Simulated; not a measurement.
`F[CH](F)[GeH3]`. Charge 0, multiplicity 1.

```xyz
8

F    -1.5906   -0.7683    0.7986
C    -0.2879   -0.3791    0.8852
F     0.4526   -1.4906    1.1539
Ge    0.3006    0.4376   -0.8392
H    -0.2014    0.2901    1.7485
H    -0.5682    1.6740   -1.1040
H     0.1216   -0.6071   -1.9448
H     1.7734    0.8434   -0.6983
```

**Question.** What are the harmonic wavenumbers in cm⁻¹ at PBE0-D4/def2-TZVP (finite differences of forces, unscaled)? (An estimate is asked.)

**Answer.** The calculation gave: 97, 207, 255, 441, 554, 565, 708, 807, 872, 878, 1083, 1126, 1327, 1362, 2169, 2178, 2189, 3056.

**Question.** Is this a minimum?

**Answer.** Yes, all 18 modes are real.

**Question.** Give the ideal-gas thermochemistry at 298.15 K and 1 bar (rigid rotor, harmonic oscillator; point group Cs, symmetry number 1).

**Answer.** Zero-point energy 118.9 kJ/mol; H(298) − E = 136.1 kJ/mol; entropy 321.4 J/(mol·K), of which translation 169.2, rotation 109.8, vibration 42.4; G(298) − E = 40.3 kJ/mol. Modes under 100 cm⁻¹ are hindered rotations or soft bends, so the harmonic entropy is rough.

**Question.** And at 400, 500, 600, 800 and 1000 K?

**Answer.** 
```tsv
T (K)	H − E (kJ/mol)	S (J/mol/K)	G − E (kJ/mol)
400	145.7	348.9	6.1
500	156.5	373.1	-30.0
600	168.5	394.9	-68.4
800	195.2	433.2	-151.3
1000	224.4	465.7	-241.3
```

Wall-clock times of runs on this molecule (8 atoms): PBE0-D4/def2-TZVP relaxation, 28 s; PBE0-D4/def2-TZVP vibrational analysis, 2.2 min. They ran on 2 threads of Arm Neoverse V1. The hosts were shared, and the program was a development build.
